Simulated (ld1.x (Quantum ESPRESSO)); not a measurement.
**Scattering properties, PAW potential for titanium (Ti)**

```json
{
 "Element": "Ti",
 "Generator": "ld1.x (Quantum ESPRESSO) 7.5",
 "Type": "PAW",
 "Functional": "PBE",
 "Relativity": "scalar-relativistic",
 "Frozen core": "[Ne]",
 "Valence charge": "12",
 "Reference configuration": "3s2 3p6 3d2 4s1 4p0 (charge +1)",
 "Partial waves": "3s (bound): rcut 1.60, rcutus 1.90 bohr; 4s (bound): rcut 1.60, rcutus 1.90 bohr; 3p (bound): rcut 1.60, rcutus 2.05 bohr; 4p (bound, empty): rcut 1.60, rcutus 2.05 bohr; 3d (bound): rcut 1.30, rcutus 1.40 bohr; 3d channel at -0.15 Ry: rcut 1.30, rcutus 1.40 bohr",
 "Local potential": "all-electron potential smoothed inside 1.25 bohr (lloc = -1)",
 "Core correction": "a·sin(br)/r model core inside 1.00 bohr",
 "Augmentation charge": "BESSEL, radius 1.45 bohr"
}
```

The phase is arctan(r·u′/u) with u = r·R(r), unwrapped; energies in Ry, scanned from -7 to 5 Ry. A pole is an energy at which the radial function vanishes at the test radius. The pseudo phase is shifted by a multiple of π to meet the all-electron one at the reference energy, and phase errors are pseudo minus all-electron; the curves can meet again beyond the range given. Levels narrower than the energy grid can be missing from the lists of poles.

| channel | radius (bohr) | reference energy (Ry) | poles, all-electron | poles, pseudo | unbroken range about the reference energy with phases within 0.05 rad | phase error 1 Ry above the reference energy (rad) |
| --- | --- | --- | --- | --- | --- | --- |
| s | 2.26 | -0.76 | -5.04, 3.78 | -5.04, 3.82 | the whole range | +0.001 |
| p | 2.26 | -0.49 | -3.21, 4.82 | -3.17, -2.60, 3.00 | -2.0 to 0.2 | -0.167 |
| d | 2.26 | -0.84 | -0.34 | -0.34 | the whole range | -0.000 |

The ghost test of this file was not conclusive. Its overlap operator is not positive definite in a basis up to 400 Ry (lowest eigenvalue p -1.43), so the file is unfit for use: the generalised eigenproblem breaks down once the basis is large enough, and its test numbers describe a broken file.

Phases in the d channel:

```tsv
E (Ry)	all-electron	pseudo
-7.00	1.397	1.397
-6.48	1.389	1.389
-5.96	1.381	1.381
-5.44	1.370	1.370
-4.92	1.358	1.358
-4.40	1.344	1.344
-3.88	1.326	1.326
-3.36	1.302	1.302
-2.84	1.268	1.268
-2.32	1.214	1.214
-1.80	1.107	1.107
-1.28	0.734	0.734
-0.76	-1.125	-1.125
-0.24	-1.617	-1.617
0.28	-1.770	-1.770
0.80	-1.892	-1.892
1.32	-2.056	-2.055
1.84	-2.376	-2.374
2.36	-3.131	-3.119
2.88	-3.956	-3.944
3.40	-4.314	-4.305
3.92	-4.475	-4.467
4.44	-4.566	-4.558
4.96	-4.625	-4.618
```

Run time: the calculation behind this took 1.9 s of wall time on one thread (processor not recorded).
